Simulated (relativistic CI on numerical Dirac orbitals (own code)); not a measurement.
One change at a time: Cm²⁶⁺

Base calculation: Dirac-Coulomb-Breit CI, KLI orbitals optimised for each configuration, model QED, unscaled Slater integrals.

CI space (outside the closed core [Kr] 4d10 4f14): 5s²5p⁶5d², 5s²5p⁶5d5f, 5s²5p⁵5d³, 5s²5p⁶5d6s, 5s²5p⁶5d5g, 5s5p⁶5d³, 5s²5p⁵5d²5f, 5s²5p⁶5d6p, 5s²5p⁶5f6s, 5s²5p⁵5d²5g, 5s5p⁶5d²5f, 5s²5p⁶5f², 5s²5p⁵5f³, 5s²5p⁶6s², 5s²5p⁵5f6s². Double excitations out of closed p, d and f shells are left out; levels of such configurations are missing from the list, as are those of other unlisted configurations, and high levels can miss mixing partners. These lack a partner that the ground configuration has and come out too high: 5s²5p⁵5d²5g, 5s5p⁶5d²5f.

Variants: (1) P86 correlation estimate; (2) QED terms removed; (3) configuration mixing switched off. Shifts of the energy above 5s²5p⁶5d² ³F2, in cm⁻¹, for the lowest level and the first level of each name with at least 55 % of one term (blank where a level changes its place among those of its configuration and J or its character, or is not in the variant):

```csv
Level,Base,Δ(1),Δ(2),Δ(3)
5s²5p⁶5d² ³F2,0,0,0,0
5s²5p⁶5d² ³P0,44233,+1,-7,+651
5s²5p⁶5d² ³F3,111459,0,-256,-59
5s²5p⁶5d² ³P1,138268,+1,-252,+1423
5s²5p⁶5d² ¹G4,138598,+4,-261,+1362
5s²5p⁶5d² ³F4,239744,+2,-508,+832
5s²5p⁶5d² ¹S0,307306,-2,-507,-2210
5s²5p⁵5d³ ⁵D°0,925313,+1248,+1463,-16183
5s²5p⁵5d³ ³I°7,1156495,+1258,+974,-11749
```

At this charge energies of transitions that change n are usually good to better than 1 %, and those within a shell (Δn = 0) to a few per cent. Terms inside the open d or f shell come out 10 to 20 % too wide with unscaled integrals.

Ionisation energy from the two ground configurations alone: base 723.194 eV; P86 correlation estimate 724.974 eV. The NIST ASD value (theoretical) is 723 eV.

LS names give the leading component of a level, which can be under half, so a name can repeat, a term be missing and a line seem to break the LS rules.

Time and hardware: 4 timed runs behind this needed 1.5 to 1.9 s of wall time each, on one thread of Arm Neoverse V1. The hosts were shared with other jobs.
